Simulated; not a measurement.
Values are calculated unless marked as measured or tabulated.
Valence configurations of Ac I (all share [Rn]). Level of theory: scalar-relativistic Kohn-Sham, r2SCAN, spin-polarised, spherical densities, finite nucleus; open shells are filled with parallel spins first (spin-orbit coupling, left out, can overturn this in heavy ions); meta-GGA in the generalised Kohn-Sham scheme; Fermi nuclear charge, rms radius 5.6697 fm (a radial shooting solver on a logarithmic mesh with Libxc functionals). Energies are relative to 6d1 7s2; eigenvalues in eV for spin up.

valence          E (eV)  moment (Bohr magnetons)   e(5f)   e(6d)   e(7p)   e(7s)
6d1 7s2           0.000                        1       -  -2.433       -  -4.213
6d1.5 7s1.5       0.513                        2       -  -2.360       -  -4.304
6d1 7s1 7p1       1.814                        3       -  -3.446  -2.086  -5.281
5f1 7s2           2.804                        1  -0.186       -       -  -4.960
5f1 6d1 7s1       3.674                        3  -0.229  -3.540       -  -5.485
5f1 6d1.5 7s0.5   4.591                        3  -0.249  -3.518       -  -5.246
5f1 6d1 7p1       6.631                        3  -0.109  -3.294  -2.256       -
5f2 7s1           7.008                        3  -0.275       -       -  -5.499
5f2 6d1           8.703                        3  -0.325  -3.663       -       -

NIST lists [Rn] 6d1 7s2 as the ground configuration; this level of theory agrees among the configurations tried. The energies are those of spherical high-spin densities, not of single terms. No valid solution was reached for [Rn] 5f1 7s1 7p1.

Cost: 10 timed runs behind this (1 unconverged or failed) lasted 0.36 to 4.8 s of wall time each (median 0.92 s), on one thread (processor not recorded).
